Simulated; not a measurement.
`C[SiH](O)[SbH2]` + H₂Te → `[SbH2][TeH]` + `C[SiH2]O`  (cleavage of the Sb–Si bond)

Computed with an electronic-structure code on PBE0-D4/def2-TZVP structures; ΔE is electronic, products minus reactants. CCSD(T)/CBS is the MP2 limit (def2-TZVPP, def2-QZVPP) plus CCSD(T) − MP2 in def2-TZVPP, frozen cores. This one scheme is used for every species. Functionals use def2-TZVPP. B3LYP here is the variant with VWN-RPA as its local correlation; programs differ in this. Elements past krypton have def2 core potentials. For Sb, Te outer-core shells are correlated without core-valence functions, which leaves a few kJ/mol of doubt a bond. One conformer a species, not always the lowest.

`C[SiH](O)[SbH2]`:

Z-matrix (Å, degrees):
```
C
Si 1 1.866
H 1 1.093 2 110.1
H 1 1.094 2 111.0 3 119.5
H 1 1.092 2 110.9 3 -119.7
O 2 1.656 1 111.9 3 179.1
Sb 2 2.571 1 114.0 3 61.3
H 2 1.495 1 108.4 3 -59.2
H 6 0.959 2 117.6 1 61.1
H 7 1.710 2 91.0 1 36.3
H 7 1.711 2 89.7 1 -54.8
```

H₂Te:

Cartesian coordinates in Å:
```
Te -0.065 -0.231 0.739
H -0.398 1.170 -0.078
H 0.463 -0.939 -0.661
```

`[SbH2][TeH]`:

Cartesian coordinates in Å:
```
Sb 0.269 -0.191 -1.300
Te 0.987 1.310 0.908
H -1.413 -0.010 -1.059
H 0.260 -1.681 -0.464
H -0.103 0.572 1.915
```

`C[SiH2]O`:

Z-matrix (Å, degrees):
```
C
Si 1 1.863
H 1 1.093 2 111.0
H 1 1.094 2 110.2 3 119.8
H 1 1.093 2 111.5 3 -120.7
O 2 1.652 1 112.6 3 57.7
H 2 1.492 1 108.9 3 -179.5
H 2 1.483 1 110.6 3 -59.4
H 6 0.957 2 117.7 1 68.6
```

CCSD(T)/CBS gives -50.5 kJ/mol.

Question: Another level gave -63.9 kJ/mol. Which?
A. MP2/def2-TZVPP
B. HF/def2-TZVPP
C. PBE-D4/def2-TZVPP
D. B3LYP/def2-TZVPP

Answer: B. HF/def2-TZVPP -63.9, MP2/def2-TZVPP -48.8, PBE-D4 -43.9, B3LYP -55.9 kJ/mol.

Largest T1 diagnostic among the species: 0.013.

In def2-TZVPP, CCSD(T) changes the Hartree–Fock value by +20.5 kJ/mol (the triples alone add +1.3 kJ/mol) and MP2 changes it by +15.1 kJ/mol. The D4 term adds +4.8 kJ/mol with B3LYP and +3.0 kJ/mol with PBE0; it sums over pairs of atoms, weighted by their polarisabilities, and B3LYP, whose exchange is more repulsive, gets the larger term.

CCSD(T)/CBS has its own doubt, a few kJ/mol and more with outer-core shells, so smaller differences from it don't rank the levels.

Wall times of runs on species here (3 to 11 atoms): PBE0-D4/def2-TZVPP single point (4 runs), 0.25 to 3.5 s each on 2 to 4 threads; PBE-D4/def2-TZVPP single point (4 runs), 0.3 to 4.2 s each on 2 to 4 threads; CCSD(T)/def2-QZVPP single point (2 runs), 3 to 12 s each on 2 threads, plus one NVIDIA H100 GPU for one of the runs; PBE0-D4/def2-TZVP relaxation (4 runs), 1.4 to 49 s each on 2 to 4 threads; CCSD(T)/def2-TZVPP single point (4 runs), 0.75 s to 4.1 min each on 2 to 4 threads; PBE0-D4/def2-TZVP vibrational analysis (3 runs), 1.5 s to 2.1 min each on 2 threads. They ran on Arm Neoverse V1 or Arm Neoverse V2 (where recorded). Some hosts and some GPUs were shared, so the times are rough. The program was a development build.
